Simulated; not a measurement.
A made-up structure of C3HSi, doublet:

C1  (-1.380, 0.918, 0.033)
Si2  (-2.505, -0.026, 1.049)
C3  (0.227, 0.117, -0.166)
C4  (1.341, -0.309, -0.373)
H5  (2.318, -0.700, -0.544)
(Å)

It is relaxed with PBE-D4/def2-SVP and then PBE0-D4/def2-TZVP. Atoms count as bonded within 1.22 times the sum of their covalent radii (H–H: 0.88 Å). The end point is not checked to be a true minimum.

(1) Does its bonding change? (Judge from chemistry; the calculation decides.)

Answers

(1) Computed: No: no bond forms or breaks.

Where it ends: The first stage lowers the energy by 2.75 eV in 11 steps. It ends as C₃HSi ([CH][C][C][Si]):
| atom | x (Å) | y (Å) | z (Å) |
| --- | --- | --- | --- |
| C1 | -1.0960 | 0.1998 | 0.3350 |
| Si2 | -2.6874 | 0.4896 | 0.8216 |
| C3 | 0.1545 | -0.0282 | -0.0472 |
| C4 | 1.3131 | -0.2393 | -0.4014 |
| H5 | 2.3157 | -0.4219 | -0.7079 |

Labels in which every atom is bracketed show which atoms are joined, not bond orders.

For scale, one of the runs: PBE0-D4/def2-TZVP relaxation, 136 basis functions, launched by `dft run in.yaml --threads 2 --pin off --events-out ev --progress --plain --max-ram 4352MiB`. The run took about 7.4 min on 2 CPU threads of an Arm Neoverse V1 (shared host).
